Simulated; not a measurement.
Cost and result up the ladder for Cu(acnac)(C3H6) (C8H14CuNO) (25 atoms). Charge 0, multiplicity 1. Geometry: PBE-D4/def2-SVP.

```xyz
25

Cu   -0.669    0.272   -0.847
O     1.231    0.231   -1.261
C     2.126    0.151   -0.344
C     3.565    0.099   -0.833
C     1.898    0.098    1.048
C     0.637    0.126    1.704
C     0.648    0.089    3.219
N    -0.526    0.196    1.065
H     4.184    0.879   -0.346
H     4.027   -0.881   -0.594
H     3.587    0.246   -1.929
H     2.786    0.032    1.693
H     1.276   -0.745    3.592
H    -0.373   -0.030    3.634
H     1.080    1.026    3.628
H    -1.324    0.213    1.707
C    -1.699    0.349   -2.565
C    -2.580    0.313   -1.469
C    -3.327   -0.923   -1.033
H    -1.490   -0.563   -3.150
H    -1.446    1.304   -3.055
H    -2.997    1.273   -1.110
H    -3.413   -0.990    0.071
H    -4.365   -0.918   -1.436
H    -2.835   -1.849   -1.392
```

The program on 4 threads of Arm Neoverse V2 on a shared host. Times are rough, and most runs start from the orbitals of an earlier one. r2SCAN0-D4/def2-TZVP serves as the yardstick here, not as an exact answer. Differences are given only for rows in sets of like size (and for xTB, whose basis is part of the method), since another set adds its own error. Binding counts from free atoms at the same level (Cu doublet, O triplet, C triplet, N quartet, H doublet; other spins of the atoms weren't run), without zero-point energy or a counterpoise term.

The 6-31G sets use Cartesian d functions. B3LYP takes the VWN-RPA correlation. Correlated methods freeze 19 core orbitals. The rows differ in basis, and correlated rows in double-zeta sets carry the largest basis error.

Correlated methods converge slowly with the basis, most of all in double-zeta sets.

```tsv
level	functions	binding energy per atom (eV)	difference from r2SCAN0-D4/def2-TZVP (eV)	remarks
PBE-D4/def2-SVP	241	4.51	–	–
r2SCAN0-D4/def2-TZVP	439	4.24	0.00	–
MP2/def2-SVP	241	4.20	–	test for broken spin undecided
B3LYP-D4/6-31G	147	4.31	–	–
PBE0-D4/def2-TZVP	439	4.33	0.08	–
HF/6-31G	147	3.00	–	–
r2SCAN-D4/def2-TZVP	439	4.33	0.09	–
PBE0-D4/def2-SVP	241	4.40	–	–
PBE-D4/def2-TZVP (with forces)	439	4.43	0.19	–
BLYP-D4/def2-TZVP	439	4.31	0.07	–
```

(1) Estimate how long each takes.

## Answers

(1) HF/6-31G 1.9 s; B3LYP-D4/6-31G 4 s; PBE-D4/def2-SVP 4.1 s; MP2/def2-SVP 6.5 s; PBE0-D4/def2-SVP 7.5 s; BLYP-D4/def2-TZVP 9 s; PBE-D4/def2-TZVP (with forces) 11 s; r2SCAN-D4/def2-TZVP 15 s; PBE0-D4/def2-TZVP 18 s; r2SCAN0-D4/def2-TZVP 25 s. On shared hardware such times vary by a factor of up to 3.
